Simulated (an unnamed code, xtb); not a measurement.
Species: BeCl$_{2}$, charge 0, multiplicity 3. 
Geometry from a B3LYP-D3(BJ)/def2-TZVP (unnamed code) optimisation:
```
Be
Cl 1 1.9937
Cl 1 1.9937 2 83.77
```
Charge 0, spin multiplicity 3.

Harmonic wavenumbers from GFN2-xTB (xtb, at its own minimum), cm⁻¹: 235, 371, 549.

### Question
Give the harmonic wavenumbers at B3LYP-D3(BJ)/def2-TZVP (unnamed code, finite differences of forces, unscaled).

### Answer
235, 437, 585 cm⁻¹. Zero-point energy 1.8 kcal/mol.

### Question
From these and the geometry, give the ideal-gas thermochemistry at 298.15 K and 1 atm (rigid rotor, harmonic oscillator).

### Answer
Point group C2v, rotational symmetry number 2. Rotational constants 28.69, 4.024, 3.529 GHz. S(trans) 39.05, S(rot) 22.80, S(vib) 3.15, S(elec, spin only) 2.18, S 67.2 cal/(mol K). H(298) - H(0) 2.97 kcal/mol; G - E(el) -15.3 kcal/mol.
